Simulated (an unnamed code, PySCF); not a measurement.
Reaction (SMILES): C[Si](Cl)(Cl)N[SiH3] + 5 [H][H] (H2) → C (CH4) + 2 Cl (HCl) + N (NH3) + 2 [SiH4] (SiH4)
Geometries: B3LYP-D3(BJ)/def2-TZVP minima from the unnamed code, one conformer each, not searched for the lowest. Frequencies are from the unnamed code or PySCF.

Wanted: energy of full hydrogenation (enthalpy at 298 K, with B3LYP-D3(BJ) rigid-rotor harmonic-oscillator terms), in kcal/mol. Valence correlation only, unless marked. Spin-orbit coupling is left out. Non-relativistic unless marked X2C. CBS marks a two-point X^-3 extrapolation of the correlation energy; Hartree-Fock from the larger set.

```csv
level,program,energy of full hydrogenation (kcal/mol)
PBE-D4/def2-TZVPD,unnamed code + dftd4,61.2
```

What does CCSD(T)/CBS(cc-pV(T+d)Z,cc-pV(Q+d)Z) (unnamed code) give?

65.0 kcal/mol
